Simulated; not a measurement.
Input:

Input:
```yaml
crystal:
  periodic: [false, false, false]
  atoms:
    - {symbol: P, position_ang: [-0.18321895, -0.51575749, 0.25921760]}
    - {symbol: O, position_ang: [1.30228208, -0.16355425, -0.31807012]}
    - {symbol: O, position_ang: [-0.88910258, 0.96060963, -0.02928492]}
    - {symbol: H, position_ang: [1.29508314, 0.45268916, -1.06392980]}
    - {symbol: H, position_ang: [-1.85223500, 0.90723024, -0.04549401]}
basis:
  gaussian:
    orbitals: def2-TZVPD
hamiltonian:
  xc: {name: PBE-QIDH}
magnetization: {spin_polarized: true, initial_magnetization: 1}
correlation: {electrons: outside_noble_gas}
```

Question: What final total energy does it print?

Answer: -492.69446 Eh (PBE-QIDH/def2-TZVPD). The basis has 141 functions.

It need not be the lowest isomer of its formula.
